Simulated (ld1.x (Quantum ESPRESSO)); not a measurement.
# Building the PAW potential for Ac (Z = 89) (BLYP, scalar-relativistic).

actinium, PAW, made with ld1.x (Quantum ESPRESSO) 7.5 (BLYP, scalar-relativistic). Core [Xe] 4f14 5d10 6s2, reference 5f0 6p6 6d1 7s1 7p0 (charge +1). Waves: 7s (bound): rcut 2.55, rcutus 3.15 bohr; 7s channel at 3.15 Ry: rcut 2.55, rcutus 3.15 bohr; 6p (bound): rcut 2.70, rcutus 2.95 bohr; 7p (bound, empty): rcut 2.70, rcutus 2.95 bohr; 6d (bound): rcut 3.40, rcutus 4.55 bohr; 6d channel at -0.25 Ry: rcut 3.40, rcutus 4.55 bohr; 5f (bound, empty): rcut 1.40, rcutus 1.85 bohr; 5f channel at 2.95 Ry: rcut 1.40, rcutus 1.85 bohr. Local part: all-electron potential smoothed inside 3.20 bohr (lloc = -1). Core correction: a·sin(br)/r model core inside 1.85 bohr. Augmentation charge: GAUSS, radius 1.10 bohr.

All-electron outer shells of the reference configuration (BLYP, scalar-relativistic, ld1.x):

```tsv
shell	level (eV)	outermost node (bohr)	outermost maximum (bohr)
5d	-85.65	0.45	0.86
6s	-46.20	0.83	1.45
6p	-25.65	0.95	1.75
7s	-8.63	1.89	3.57
6d	-7.32	1.17	2.58
5f	-5.39	0.47	1.25
7p	-5.10	2.36	4.71
```

Problem. Is a potential produced?

Solution. No. ld1.x (Quantum ESPRESSO) 7.5 stopped with "new_paw_hamiltonian: negative rho": the spherical valence density built from the smooth waves and the augmentation charge turned negative at some radius.

Time and hardware: the run behind this lasted 0.73 s of wall time on one thread (processor not recorded).
